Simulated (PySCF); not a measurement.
Geometries of 3 isomers of C3H9BO, from PBE0-D3(BJ)/def2-SVP geometry optimisation, gas phase in PySCF 2.14.0. One conformer each, no zero-point energy, no frequencies.

Task: Which is lowest in electronic energy at this level?
A.
```xyz
14
angstrom
C     -2.142    1.315   -0.024
B     -1.114    0.317    0.607
O     -0.155   -0.231   -0.163
C      0.827   -1.113    0.338
C      2.195   -0.472    0.294
H     -3.175    1.043    0.245
H     -2.057    1.388   -1.118
H     -1.979    2.320    0.405
H     -1.145    0.024    1.792
H      0.569   -1.416    1.368
H      0.808   -2.018   -0.292
H      2.963   -1.179    0.644
H      2.449   -0.166   -0.732
H      2.231    0.420    0.937
```
B.
```xyz
14
angstrom
B      2.000   -0.632   -0.484
O      0.747   -0.782   -0.042
C     -0.244    0.237   -0.138
C     -0.688    0.603    1.265
C     -1.377   -0.278   -1.002
H      2.352    0.412   -0.999
H      2.747   -1.573   -0.344
H      0.216    1.119   -0.620
H      0.155    0.995    1.852
H     -1.476    1.370    1.234
H     -1.084   -0.284    1.782
H     -1.808   -1.191   -0.563
H     -1.017   -0.521   -2.013
H     -2.172    0.477   -1.089
```
C.
```xyz
14
angstrom
B     -0.115    0.396   -0.167
C      1.413    0.002   -0.297
H      1.868   -0.217    0.684
H      2.011    0.792   -0.773
H      1.532   -0.916   -0.900
C     -0.677    1.755   -0.728
H     -0.190    2.601   -0.210
H     -1.765    1.855   -0.613
H     -0.417    1.873   -1.793
O     -1.016   -0.423    0.438
C     -0.716   -1.678    0.985
H      0.344   -1.778    1.268
H     -0.959   -2.478    0.266
H     -1.333   -1.829    1.883
```

Result: C. That is BMe2(OMe), `COB(C)C`, 6.7 kcal/mol below the next.

```csv
SMILES,atoms numbered as above,E (Eh),relative (kcal/mol),relative (kJ/mol),dipole (D)
COB(C)C,–,-219.44692,0.0,0.0,1.45
CBOCC,[CH3:1][BH:2][O:3][CH2:4][CH3:5],-219.43621,6.7,28.1,1.16
BOC(C)C,[BH2:1][O:2][CH:3]([CH3:4])[CH3:5],-219.42132,16.1,67.2,1.94
```

Cost: 3 timed runs behind this (PBE0-D3(BJ)/def2-SVP geometry optimisation; inputs of 14 atoms) took 20 to 45 s of wall time each, on one thread of Arm Neoverse V2 (where recorded). Some hosts were shared with other jobs.
